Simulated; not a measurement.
Results of a calculation; reference values are marked as such.
Cf7+, configuration [Hg] 5f6 6p5 (not the ground configuration).

Level of theory: Dirac Kohn-Sham, Wu-Cohen GGA, spin-unpolarised, spherical densities, finite nucleus; open shells fill j = l - 1/2 first; Fermi nuclear charge, rms radius 5.84 fm (estimated from 0.836 A^(1/3) + 0.57 fm) (a radial shooting solver on a logarithmic mesh with Libxc functionals).

Energy parts (Ry):
part                        energy
total                  -66124.6302
kinetic                 83936.5913
electron-nucleus      -172749.0429
Hartree                 23754.6297
exchange-correlation    -1066.8082

Orbitals (lengths in bohr, moments of r in powers of bohr; r(90%) holds 90 % of the orbital's charge):
\begin{tabular}{lrrrrr}
orbital & occ. & eigenvalue (Ry) & <1/r> & r(90%) & small-component weight \\ \hline
1s1/2 & 2 & -9936.976 & 137.7 & 0.0231 & 1.48e-01 \\
2s1/2 & 2 & -1908.033 & 35.36 & 0.0814 & 3.53e-02 \\
2p1/2 & 2 & -1847.007 & 35.41 & 0.0700 & 3.55e-02 \\
2p3/2 & 4 & -1459.976 & 24.53 & 0.0848 & 2.92e-02 \\
3s1/2 & 2 & -496.9054 & 12.77 & 0.198 & 1.22e-02 \\
3p1/2 & 2 & -468.3994 & 12.70 & 0.190 & 1.22e-02 \\
3p3/2 & 4 & -377.7580 & 9.808 & 0.217 & 1.03e-02 \\
3d3/2 & 4 & -332.5373 & 9.712 & 0.193 & 1.02e-02 \\
3d5/2 & 6 & -314.8535 & 9.171 & 0.201 & 9.79e-03 \\
4s1/2 & 2 & -136.7057 & 5.482 & 0.414 & 4.55e-03 \\
4p1/2 & 2 & -123.4800 & 5.378 & 0.414 & 4.46e-03 \\
4p3/2 & 4 & -99.08955 & 4.387 & 0.467 & 3.73e-03 \\
4d3/2 & 4 & -78.07504 & 4.214 & 0.471 & 3.52e-03 \\
4d5/2 & 6 & -73.69653 & 4.023 & 0.486 & 3.35e-03 \\
4f5/2 & 6 & -46.01900 & 3.780 & 0.482 & 3.01e-03 \\
4f7/2 & 8 & -44.81828 & 3.708 & 0.489 & 2.94e-03 \\
5s1/2 & 2 & -36.93725 & 2.484 & 0.830 & 1.56e-03 \\
5p1/2 & 2 & -31.52055 & 2.376 & 0.862 & 1.46e-03 \\
5p3/2 & 4 & -25.26438 & 2.002 & 0.973 & 1.20e-03 \\
5d3/2 & 4 & -17.26288 & 1.792 & 1.08 & 9.97e-04 \\
5d5/2 & 6 & -16.31532 & 1.718 & 1.12 & 9.41e-04 \\
6s1/2 & 2 & -10.88931 & 1.104 & 1.72 & 4.37e-04 \\
6p1/2 & 2 & -9.10546 & 1.013 & 1.87 & 3.77e-04 \\
6p3/2 & 3 & -7.80553 & 0.8725 & 2.10 & 3.03e-04 \\
5f5/2 & 6 & -7.43029 & 1.303 & 1.52 & 5.73e-04 \\
5f7/2 & 0 & -7.27491 & 1.277 & 1.54 & 5.54e-04 \\
\end{tabular}

The highest occupied level is 5f5/2 at -101.09 eV. The density falls to 0.001 e/bohr^3 at r = 2.89 bohr.

Run time: the calculation behind this needed 0.17 s on one thread (processor not recorded).
